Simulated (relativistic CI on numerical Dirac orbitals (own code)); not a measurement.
At XXI: computed level list

Calculated at this level of theory: Dirac-Coulomb-Breit CI, orbitals from a KLI potential per configuration, model QED (radiative potential, 1s self-energy scaled to tabulated hydrogen-like ionisation energies), unscaled Slater integrals (own radial code, finite nucleus).

Configurations in the expansion (outside the closed core [Kr] 4d10): 4f¹⁴5s²5p³, 4f¹⁴5s5p⁴, 4f¹⁴5s²5p²5d, 4f¹⁴5s5p³5d, 4f¹⁴5s²5p²5f, 4f¹³5s²5p⁴, 4f¹⁴5s5p³5f, 4f¹⁴5s²5p²5g, 4f¹⁴5s²5p²6s, 4f¹⁴5p⁴5d, 4f¹⁴5s5p²5d², 4f¹⁴5s5p³5g, 4f¹³5s²5p³5d, 4f¹⁴5s²5p5d5f, 4f¹⁴5s²5p²6p, 4f¹⁴5p⁴6s, 4f¹⁴5s5p³6s, 4f¹⁴5s²5p²6d, 4f¹⁴5s5p²5d6s, 4f¹⁴5s²5p5f6s, 4f¹⁴5p⁵, 4f¹³5p⁶, 4f¹⁴5s²5p5d², 4f¹⁴5s²5d³, 4f¹⁴5s5p5d³, 4f¹⁴5s²5d²5f, 4f¹⁴5s5p5d²5f, 4f¹⁴5p³5d², 4f¹⁴5p²5d³, 4f¹⁴5p²5d²5f, 4f¹³5p⁴5d², 4f¹⁴5s²5p5f², 4f¹⁴5s²5d5f², 4f¹⁴5s5p5d5f², 4f¹⁴5s²5f³, 4f¹⁴5s5p5f³, 4f¹⁴5s²5p5d6s, 4f¹⁴5s²5d²6s, 4f¹⁴5s5p5d²6s, 4f¹⁴5s²5d5f6s, 4f¹⁴5s5p5d5f6s, 4f¹⁴5p⁴5f, 4f¹³5p⁵5f, 4f¹⁴5s5p²5d5f, 4f¹⁴5p²5d5f², 4f¹⁴5s²5p6s², 4f¹⁴5s²5d6s², 4f¹⁴5s5p5d6s², 4f¹⁴5s²5f6s², 4f¹⁴5s5p5f6s². Double excitations out of closed p, d and f shells are left out; levels of such configurations are missing from the list, as are those of other unlisted configurations, and high levels can miss mixing partners. These lack a partner that the ground configuration has and come out too high: 4f¹³5s²5p³5d, 4f¹⁴5s²5p²5g, 4f¹⁴5s5p³5g, 4f¹⁴5s²5p²6p, 4f¹⁴5s²5p²6d.

The lowest level is 4f¹⁴5s²5p³ ²P°3/2, with 45 % of that term; Hund's rules for 4f¹⁴5s²5p³ give ⁴S° with J = 3/2, of which the calculation keeps J, while another term leads.

```csv
No.,Configuration,Term,J,E (eV),%,Next component (%),Lifetime (s)
1,4f¹⁴5s²5p³,²P°,3/2,0.000,45,28 ⁴S°,
2,4f¹⁴5s²5p³,⁴S°,3/2,34.488,53,45 ²D°,2.38e-06
3,4f¹⁴5s²5p³,²D°,5/2,37.434,99,1 4f¹⁴5s5p³5d ²D°,9.46e-06
4,4f¹⁴5s²5p³,²P°,1/2,41.145,99,1 4f¹⁴5s²5p5d² ²P°,3.09e-06
5,4f¹⁴5s²5p³,²P°,3/2,76.185,53,28 ²D°,1.09e-06
6,5p²(1S)5d,²D,3/2,80.381,35,34 ⁴F,2.97e-10
7,5s5p⁴(3P),⁴P,5/2,84.116,57,18 ²D,1.66e-10
8,5p²(1S)5d,²D,5/2,92.809,22,21 ⁴D,6.29e-12
9,5s5p⁴(1S),²S,1/2,94.341,54,34 ⁴P,1.14e-11
10,5s5p⁴(1D),²D,3/2,95.791,32,31 ²P,5.45e-12
11,5p²(3P)5d,⁴F,3/2,114.903,32,27 ⁴D,5.14e-11
12,5p²(1D)5d,²F,5/2,115.104,45,45 ⁴F,2.44e-10
13,5p²(3P)5d,⁴D,1/2,115.180,76,16 ²P,2.08e-10
14,5p²(1D)5d,²G,7/2,117.894,42,27 ²F,1.69e-08
15,5s5p⁴(3P),⁴P,3/2,118.850,45,24 4f¹⁴5s²5p²5d ²P,2.70e-10
16,5p²(3P)5d,⁴D,7/2,121.655,48,35 ⁴F,2.23e-09
17,5s5p⁴(1D),²D,5/2,121.884,28,25 4f¹⁴5s²5p²5d ²D,2.45e-10
18,5p²(1D)5d,²G,9/2,124.738,58,41 ⁴F,7.06e-05
19,5p²(3P)5d,⁴P,5/2,124.988,31,30 ²D,1.55e-12
20,5p²(1D)5d,²P,1/2,125.707,37,31 ⁴P,1.74e-12
21,5p²(1D)5d,²D,3/2,125.715,32,24 ²P,1.23e-12
22,5p²(3P)5d,⁴D,3/2,129.159,27,21 4f¹⁴5s5p⁴ ²D,5.14e-12
23,5p²(1D)5d,²S,1/2,131.000,35,19 4f¹⁴5s5p⁴ ⁴P,3.50e-12
24,5p²(3P)5d,²F,5/2,131.657,32,24 ⁴D,2.62e-12
25,5p²(1D)5d,²F,7/2,131.821,46,30 ²G,4.18e-12
26,5p²(1D)5d,²P,3/2,133.519,37,36 ²D,3.73e-12
27,5p²(1D)5d,²D,5/2,134.572,39,27 4f¹⁴5s5p⁴ ²D,2.29e-12
28,4f¹³5p⁴(3P),⁴G°,11/2,134.762,73,27 ²H°,1.28e-02
29,4f¹³5p⁴(1D),²G°,9/2,134.820,49,38 ⁴F°,1.71e-05
30,4f¹³5p⁴(1D),²F°,7/2,135.181,46,28 ⁴D°,1.74e-07
31,4f¹³5p⁴(3P),²D°,3/2,135.227,63,20 ²P°,4.84e-08
32,4f¹³5p⁴(1D),²D°,5/2,136.090,46,26 ⁴D°,2.97e-08
33,5s5p⁴(3P),²P,3/2,137.899,36,25 ²D,2.41e-12
34,5p²(1D)5d,²P,1/2,139.518,45,26 4f¹⁴5s5p⁴ ²P,1.97e-12
35,4f¹³5p⁴(1S),²F°,7/2,140.425,70,12 ⁴G°,1.19e-07
36,4f¹³5p⁴(1D),²F°,5/2,140.984,34,21 ⁴D°,1.08e-07
37,4f¹³5p⁴(3P),⁴D°,3/2,141.567,51,27 ²D°,2.45e-08
38,4f¹³5p⁴(3P),⁴D°,1/2,141.667,76,24 ²P°,1.94e-08
39,4f¹³5p⁴(3P),²G°,9/2,142.074,42,30 ⁴G°,2.74e-06
40,4f¹³5p⁴(1D),²G°,7/2,142.492,38,31 ⁴F°,1.51e-07
41,4f¹³5p⁴(1S),²F°,5/2,147.384,68,21 ⁴F°,1.88e-07
42,5p²(3P)5d,⁴P,1/2,159.790,32,28 ²S,3.56e-12
43,5p²(1D)5d,²P,1/2,159.941,66,13 ⁴D,3.12e-12
44,5p²(1D)5d,²D,3/2,160.087,34,26 ⁴P,1.46e-12
45,5p²(1D)5d,²F,7/2,160.094,43,42 ⁴D,1.24e-11
```

Energies count from the lowest computed level; ° marks odd parity; lifetimes are radiative, by E1, M1, E2, M2, E3 decay to levels of this space only. Percentages are summed over parent terms; the parents shown are those of the largest component, closed shells are left out there.

The mean weight of the leading LS term, summed over parents, in these 45 levels is 48 %, and that of the leading jj configuration (from the same eigenvectors) 83 %, so jj coupling describes them better and the LS labels are nominal.

At this charge energies of transitions that change n are usually good to better than 1 %, and those within a shell (Δn = 0) to a few per cent.

LS names give the leading component of a level, which can be under half, so a name can repeat, a term be missing and a line seem to break the LS rules.

Cost: the calculation behind this took 19 s of wall time on one thread of AMD EPYC 7R43 (Zen 3). The host was shared with other jobs, which can slow a run.
